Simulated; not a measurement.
Program: an electronic-structure code.

The input (input.yaml):

```yaml
crystal:
  periodic: [false, false, false]
  atoms:
    - { symbol: B, position_ang: [-1.605292, 1.281814, 0.192739] }
    - { symbol: C, position_ang: [-0.631562, 0.958323, 1.349145] }
    - { symbol: Si, position_ang: [0.256981, -0.663624, 0.914559] }
    - { symbol: C, position_ang: [0.715336, -0.672357, -0.912912] }
    - { symbol: C, position_ang: [1.975557, -0.72741, -1.36258] }
    - { symbol: O, position_ang: [-0.310289, -0.492922, -1.803739] }
    - { symbol: H, position_ang: [-1.409284, 2.18871, -0.580591] }
    - { symbol: H, position_ang: [-2.590718, 0.588361, 0.025942] }
    - { symbol: H, position_ang: [0.120445, 1.734717, 1.553649] }
    - { symbol: H, position_ang: [-1.170409, 0.691628, 2.276082] }
    - { symbol: H, position_ang: [1.478568, -0.865923, 1.746869] }
    - { symbol: H, position_ang: [-0.709996, -1.783386, 1.155777] }
    - { symbol: H, position_ang: [2.192725, -0.676489, -2.43395] }
    - { symbol: H, position_ang: [2.809859, -0.814468, -0.665013] }
    - { symbol: H, position_ang: [-1.143722, -0.797774, -1.426378] }
basis:
  gaussian: { orbitals: def2-SVP }
hamiltonian:
  xc: pbe0
neb:
  order_check: false
  images: 5
  f_tol: 0.05
  max_iterations: 8
  final_atoms:
    - { symbol: B, position: [-1.22521729, 1.69592741, 0.26415262] }
    - { symbol: C, position: [-0.39228786, 0.9653223, 1.34326616] }
    - { symbol: Si, position: [-0.12242249, -0.82455294, 0.80174018] }
    - { symbol: C, position: [0.69616833, -0.97879189, -0.89392409] }
    - { symbol: C, position: [1.29911728, 0.05528123, -1.50002403] }
    - { symbol: O, position: [0.72757873, -2.20742022, -1.48090148] }
    - { symbol: H, position: [-0.73124328, 2.50630351, -0.48468154] }
    - { symbol: H, position: [-2.40266306, 1.43952846, 0.13836856] }
    - { symbol: H, position: [0.5909205, 1.40729911, 1.5672688] }
    - { symbol: H, position: [-0.96354227, 0.82922261, 2.27945715] }
    - { symbol: H, position: [0.70435622, -1.55117407, 1.81779603] }
    - { symbol: H, position: [-1.43214679, -1.55110924, 0.71947569] }
    - { symbol: H, position: [1.78817392, -0.07377064, -2.47066055] }
    - { symbol: H, position: [1.32208181, 1.04221117, -1.03689301] }
    - { symbol: H, position: [0.11932525, -2.80507681, -1.03484149] }
  initial_path: idpp
```

Command:

```bash
$ dft run input.yaml --threads 2 --pin off --max-ram 3072MiB --backend cpu --events-out ev --progress --plain --runs-dir out
```

Task: What happens when this is run?

Result: The input was rejected before any iteration.

```
Error: 15 input errors — fix all and re-run
  1. invalid value for `neb.final_atoms`: atom 0 takes position alone, and under basis.gaussian position_ang alone
  2. invalid value for `neb.final_atoms`: atom 1 takes position alone, and under basis.gaussian position_ang alone
  3. invalid value for `neb.final_atoms`: atom 2 takes position alone, and under basis.gaussian position_ang alone
  4. invalid value for `neb.final_atoms`: atom 3 takes position alone, and under basis.gaussian position_ang alone
  5. invalid value for `neb.final_atoms`: atom 4 takes position alone, and under basis.gaussian position_ang alone
  6. invalid value for `neb.final_atoms`: atom 5 takes position alone, and under basis.gaussian position_ang alone
  7. invalid value for `neb.final_atoms`: atom 6 takes position alone, and under basis.gaussian position_ang alone
[...]
 13. invalid value for `neb.final_atoms`: atom 12 takes position alone, and under basis.gaussian position_ang alone
 14. invalid value for `neb.final_atoms`: atom 13 takes position alone, and under basis.gaussian position_ang alone
 15. invalid value for `neb.final_atoms`: atom 14 takes position alone, and under basis.gaussian position_ang alone
```

Time and hardware: the PBE0/def2-SVP path search behind this (15 atoms in its input) lasted 0.03 s of wall time on 2 threads of Arm Neoverse V1. The host was shared with other jobs. The program was a development build.
